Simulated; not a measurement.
Species: the americium ion Am3+. Configuration: [Rn] 5f5.5 7s0.5 (fractional occupations, a model configuration).

All-electron calculation, Dirac Kohn-Sham, BLYP, spin-unpolarised, spherical densities, finite nucleus; open shells are shared between the two j in proportion to 2j + 1; Fermi nuclear charge, rms radius 5.9048 fm. Program: a radial shooting solver on a logarithmic mesh with Libxc functionals.

Energy parts (hartree):
part                       energy
total                 -30495.7687
kinetic                37961.7249
electron-nucleus      -79170.0302
Hartree                11220.9681
exchange-correlation    -508.4314

Orbitals (lengths in bohr, moments of r in powers of bohr):
| orbital | occ. | eigenvalue (hartree) | <r> |
|---|---|---|---|
| 1s1/2 | 2 | -4598.020 | 0.01302 |
| 2s1/2 | 2 | -870.3118 | 0.05379 |
| 2p1/2 | 2 | -841.2912 | 0.04333 |
| 2p3/2 | 4 | -676.0999 | 0.05397 |
| 3s1/2 | 2 | -222.7999 | 0.1402 |
| 3p1/2 | 2 | -209.3296 | 0.1314 |
| 3p3/2 | 4 | -170.9488 | 0.1505 |
| 3d3/2 | 4 | -149.4396 | 0.1295 |
| 3d5/2 | 6 | -141.7929 | 0.1351 |
| 4s1/2 | 2 | -58.64290 | 0.3039 |
| 4p1/2 | 2 | -52.46359 | 0.3015 |
| 4p3/2 | 4 | -42.29383 | 0.3388 |
| 4d3/2 | 4 | -32.41784 | 0.3342 |
| 4d5/2 | 6 | -30.56701 | 0.3451 |
| 4f5/2 | 6 | -17.56724 | 0.3313 |
| 4f7/2 | 8 | -17.07155 | 0.3367 |
| 5s1/2 | 2 | -14.05690 | 0.6266 |
| 5p1/2 | 2 | -11.58773 | 0.6488 |
| 5p3/2 | 4 | -9.07873 | 0.7281 |
| 5d3/2 | 4 | -5.44080 | 0.8063 |
| 5d5/2 | 6 | -5.06524 | 0.8337 |
| 6s1/2 | 2 | -2.92778 | 1.364 |
| 6p1/2 | 2 | -2.18649 | 1.508 |
| 6p3/2 | 4 | -1.75574 | 1.729 |
| 5f5/2 | 2.35714 | -1.20318 | 1.208 |
| 5f7/2 | 3.14286 | -1.15458 | 1.238 |
| 6d3/2 | 0 | -0.91410 | 2.352 |
| 7s1/2 | 0.5 | -0.88248 | 3.105 |
| 6d5/2 | 0 | -0.87735 | 2.441 |
| 7p1/2 | 0 | -0.70101 | 3.549 |
| 7p3/2 | 0 | -0.62320 | 3.933 |
| 6f5/2 | 0 | -0.36526 | 4.740 |
| 6f7/2 | 0 | -0.36269 | 4.784 |

The highest occupied level is 7s1/2 at -24.014 eV. The configuration is held as typed, so some empty levels lie below it. The electron density at the nucleus is 7.885e+06 e/bohr^3. Summed over all electrons, <r^2> = 54.35 bohr^2, which gives a Langevin (diamagnetic) susceptibility term of -43 x 10^-6 cm^3/mol. The density falls to 0.001 e/bohr^3 at r = 3.85 bohr.

The calculation behind this took 0.3 s of wall time on one thread of Arm Neoverse N1. The host was shared, so the time is rough.
